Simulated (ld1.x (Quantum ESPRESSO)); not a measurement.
## Fr: excitation energies, all-electron against TM

| Item | Value |
| --- | --- |
| Element | Fr (Z = 87) |
| Generator | ld1.x (Quantum ESPRESSO) 7.5 |
| Type | norm-conserving Troullier–Martins (Kleinman–Bylander form) |
| Functional | PBE |
| Relativity | fully relativistic |
| Frozen core | [Xe] 4f14 5d10 |
| Valence charge | 9 |
| Reference configuration | 6s2 6p6 6d1 7s0 7p0 |
| Partial waves | 6s (bound): rc 1.70 bohr; 6p (bound): rc 3.60 bohr; 6d (bound): rc 4.15 bohr |
| Local potential | all-electron potential smoothed inside 4.00 bohr (lloc = -1) |
| Core correction | Bessel-smoothed model core, default radius (core density twice the valence density) |

Open shells are filled in proportion to 2j + 1 (rel_dist='average').

Energies are relative to the spin-unpolarised reference configuration 6s2 6p6 6d1 7s0 7p0; without spin polarisation the order of configurations can differ from experiment. The frozen-core shift is the all-electron ΔE with the core orbitals held at their reference shape minus the fully relaxed ΔE.

(1) Give the all-electron excitation energy and the error of the potential for: 6s2 6p6 6d0 7s1 7p0; 6s2 6p6 6d0 7s0 7p0; 6s2 6p6 6d0 7s0.5 7p0; 6s1 6p6 6d0 7s1 7p0; 6s2 6p5 6d0 7s1 7p0; 6s2 6p6 6d0.5 7s0.5 7p0; 6s2 6p6 6d0 7s0 7p1.

Levels in the configuration 6s2 6p6 6d0 7s0 7p1:

```json
{"level": "6s j=1/2", "all-electron (eV)": "-29.700", "pseudo (eV)": "-29.705"}
{"level": "6p j=1/2", "all-electron (eV)": "-16.976", "pseudo (eV)": "-16.981"}
{"level": "6p j=3/2", "all-electron (eV)": "-12.385", "pseudo (eV)": "-12.395"}
{"level": "7p j=1/2", "all-electron (eV)": "-1.425", "pseudo (eV)": "-1.407"}
{"level": "7p j=3/2", "all-electron (eV)": "-1.207", "pseudo (eV)": "-1.212"}
```

Answers

(1)

```json
{"valence configuration": "6s2 6p6 6d0 7s1 7p0", "charge": "0", "ΔE all-electron (eV)": "-1.925", "error AE − PS (meV)": "-3.5", "frozen-core shift (meV)": "0.0"}
{"valence configuration": "6s2 6p6 6d0 7s0 7p0", "charge": "+1", "ΔE all-electron (eV)": "2.109", "error AE − PS (meV)": "-0.6", "frozen-core shift (meV)": "+0.1"}
{"valence configuration": "6s2 6p6 6d0 7s0.5 7p0", "charge": "+0.5", "ΔE all-electron (eV)": "-0.390", "error AE − PS (meV)": "+4.0", "frozen-core shift (meV)": "0.0"}
{"valence configuration": "6s1 6p6 6d0 7s1 7p0", "charge": "+1", "ΔE all-electron (eV)": "31.184", "error AE − PS (meV)": "+256", "frozen-core shift (meV)": "+43"}
{"valence configuration": "6s2 6p5 6d0 7s1 7p0", "charge": "+1", "ΔE all-electron (eV)": "14.679", "error AE − PS (meV)": "+123", "frozen-core shift (meV)": "+8.5"}
{"valence configuration": "6s2 6p6 6d0.5 7s0.5 7p0", "charge": "0", "ΔE all-electron (eV)": "-0.959", "error AE − PS (meV)": "+0.2", "frozen-core shift (meV)": "0.0"}
{"valence configuration": "6s2 6p6 6d0 7s0 7p1", "charge": "0", "ΔE all-electron (eV)": "-0.338", "error AE − PS (meV)": "-8.4", "frozen-core shift (meV)": "0.0"}
```

The calculation behind this needed 3.1 s on one thread (processor not recorded).
